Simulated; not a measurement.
Reactions of ClF3Zr (`[F][Zr]([F])([F])[Cl]`).

Program: an electronic-structure code. Geometries: PBE0-D4/def2-TZVP. ΔE: electronic, gas phase. CCSD(T)/CBS adds triple-zeta CCSD(T) − MP2 to the extrapolated MP2 energy (def2 sets, frozen cores). This one scheme is used for every species. Double bonds are as drawn, so ΔE can hold a change between cis and trans. Elements past krypton have def2 core potentials. For Br, In, Se, Zr outer-core shells are correlated without core-valence functions, which leaves a few kJ/mol of doubt a bond. Scalar relativity is left out up to krypton. Each species was taken in one conformer, which may not be the lowest. Close contacts that the SMILES don't draw, and that count in the energies: H···Zr 2.72 Å in `C[Se][Zr]([F])([F])[Cl]`.

Problem. Order these by ΔE at CCSD(T)/CBS, lowest first. (An estimate is asked.)
A. `[F][Zr]([F])([F])[Cl]` + `N[SiH](S)Cl` → `[NH2][Zr]([F])([F])[F]` + `S[SiH](Cl)Cl`
B. `[F][Zr]([F])([F])[Cl]` + `C[Se][InH][Cl]` → `C[Se][Zr]([F])([F])[Cl]` + `[F][InH][Cl]`
C. `[F][Zr]([F])([F])[Cl]` + `F/C=C/Br` → `[F][Zr]([F])([F])[Br]` + `F/C=C/Cl`
D. `[F][Zr]([F])([F])[Cl]` + H₂O → `[OH][Zr]([F])([F])[F]` + HCl

Solution. C (+5.9 kJ/mol), D (+25.5 kJ/mol), A (+65.9 kJ/mol), B (+129.9 kJ/mol).

Largest T1 diagnostic: 0.017, for `[OH][Zr]([F])([F])[F]`.

Wall-clock times of runs on species here: PBE0-D4/def2-TZVP vibrational analysis (13 runs), 0.8 s to 2.7 min each. They ran on 2 to 4 threads of various AMD EPYC and Arm Neoverse processors (where recorded), plus one NVIDIA H100 GPU for one of the runs. Some shared hosts and GPUs; development build.
